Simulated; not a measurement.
Species: Po I. Configuration: [Xe] 4f13.5 5d9.5 6s2 6p5 (fractional occupations, a model configuration). Calculated with a radial shooting solver on a logarithmic mesh with Libxc functionals: Dirac Kohn-Sham, PBEsol, spin-unpolarised, spherical densities, finite nucleus; open shells fill j = l - 1/2 first; Fermi nuclear charge, rms radius 5.5628 fm.

Unscreened Slater integrals over Kohn-Sham orbitals (cm^-1). Large and small components are both included.

\begin{tabular}{lr}
integral & value \\ \hline
F0(6p3/2,6p3/2) & 71334 \\
F2(6p3/2,6p3/2) & 37992 \\
F0(6p3/2,6p1/2) & 76096 \\
G2(6p3/2,6p1/2) & 39057 \\
F0(6p3/2,6s1/2) & 81444 \\
G1(6p3/2,6s1/2) & 46245 \\
F0(6p3/2,5d5/2) & 89587 \\
F2(6p3/2,5d5/2) & 26052 \\
G1(6p3/2,5d5/2) & 8531.6 \\
G3(6p3/2,5d5/2) & 7549.6 \\
F0(6p1/2,6p1/2) & 82213 \\
F0(6p1/2,6s1/2) & 89406 \\
G1(6p1/2,6s1/2) & 59028 \\
F0(6p1/2,5d5/2) & 101300 \\
G3(6p1/2,5d5/2) & 12208 \\
F0(6s1/2,6s1/2) & 99290 \\
F0(6s1/2,5d5/2) & 117910 \\
G2(6s1/2,5d5/2) & 23389 \\
F0(5d5/2,5d5/2) & 170660 \\
F2(5d5/2,5d5/2) & 89745 \\
F4(5d5/2,5d5/2) & 60343 \\
\end{tabular}

The run behind this needed 0.17 s of wall time on one thread of Arm Neoverse V2. The host was shared with other jobs, which can slow a run.
